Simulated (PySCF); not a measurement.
Isomers of C5H7Cl2FSi, one GFN2-xTB conformer each. Single-point energies are computed at PBE0/pcSseg-1 (PySCF, gas phase, no added dispersion term), electronic only.

Question: Rank them by PBE0/pcSseg-1 energy, lowest first (kJ/mol).
A. `[CH3:1][C:2]#[C:3][Si@@H:4]([CH2:5][Cl:6])[C@H:7]([F:8])[Cl:9]` with C3–Si4–C5–Cl6 -65°, C3–Si4–C7–F8 -173°
B. `[F:1][CH2:2][Si@H:3]([Cl:4])[C:5]1=[C:6]([Cl:7])[CH2:8][CH2:9]1` with F1–C2–Si3–Cl4 178°, C2–Si3–C5–C6 -96°
C. `[CH:1]#[C:2][SiH2:3][C@@H:4]([CH2:5][F:6])[CH:7]([Cl:8])[Cl:9]` with C2–Si3–C4–C5 -164°, Si3–C4–C5–F6 -45°, Si3–C4–C7–Cl8 -57°

Answer: B (0.0), A (141.6), C (190.4).

As drawn, the lowest has a four-membered ring and a C=C bond outside aromatic rings, which the highest lacks; the highest has a C≡C bond, which the lowest lacks. GFN2-xTB itself gives, in the same order: 0.0, 199.3, 186.0. Both levels put the same isomer lowest; measured from each level's own lowest isomer, the values differ by up to 57.7 kJ/mol (CC#C[Si@@H](CCl)[C@H](F)Cl: 199.3 against 141.6).

Question: Which frontier levels, dipoles and rotational constants go with these structures?

Answer: 
| SMILES | HOMO (eV, PBE0/pcSseg-1) | LUMO (eV) | dipole (D) | A, B, C (MHz) |
| --- | --- | --- | --- | --- |
| FC[Si@H](Cl)C1=C(Cl)CC1 | -7.38 | -0.90 | 1.80 | 1195, 626.0, 503.0 |
| CC#C[Si@@H](CCl)[C@H](F)Cl | -7.85 | -0.33 | 2.94 | 902.5, 642.5, 394.3 |
| C#C[SiH2][C@@H](CF)C(Cl)Cl | -8.46 | -0.38 | 1.66 | 1039, 796.9, 567.7 |

Run times: 3 timed runs behind this (PBE0/pcSseg-1 NMR shielding; inputs of 16 atoms) took 41 s to 2.1 min of wall time each, on one thread of Arm Neoverse V1 or Intel Xeon at 2.5 GHz. The hosts were shared with other jobs, which can slow a run.
